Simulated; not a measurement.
Question: Charge is removed step by step from the 2p down level of the zirconium ion Zr+, starting from [He] 2s2 2p(up 3, down 3) 3s2 3p6 3d10 4s2 4p6 4d2 5s1. Code: a radial shooting solver on a logarithmic mesh with Libxc functionals. Model: scalar-relativistic Kohn-Sham, LDA (Slater exchange, Perdew-Wang correlation), spin-polarised, spherical densities, finite nucleus; open shells are filled with parallel spins first (spin-orbit coupling, left out, can overturn this in heavy ions); Fermi nuclear charge, rms radius 4.2694 fm. At the starting occupation the eigenvalue is -2208.1 eV. Estimate the energy to remove one whole electron from this level, the eigenvalue at the end, and how far E(n) bends from a straight line.

Answer: Delta-SCF 2255.9 eV; final eigenvalue -2307.4 eV; the deviation from the straight line is -12.407 eV at 0.5 electron removed, the largest on the grid computed. Slater's transition state (half an electron removed) gives 2257.3 eV. Integrating minus the eigenvalue over the occupation (Janak's theorem) gives 2257.5 eV. In this scalar-relativistic scheme the density is built from large components alone, so the theorem holds only approximately. The mean slope of the eigenvalue, de/dn, is 99.3 eV per electron.

Run times: 9 timed runs behind this took 0.18 s of wall time each, on one thread (processor not recorded).
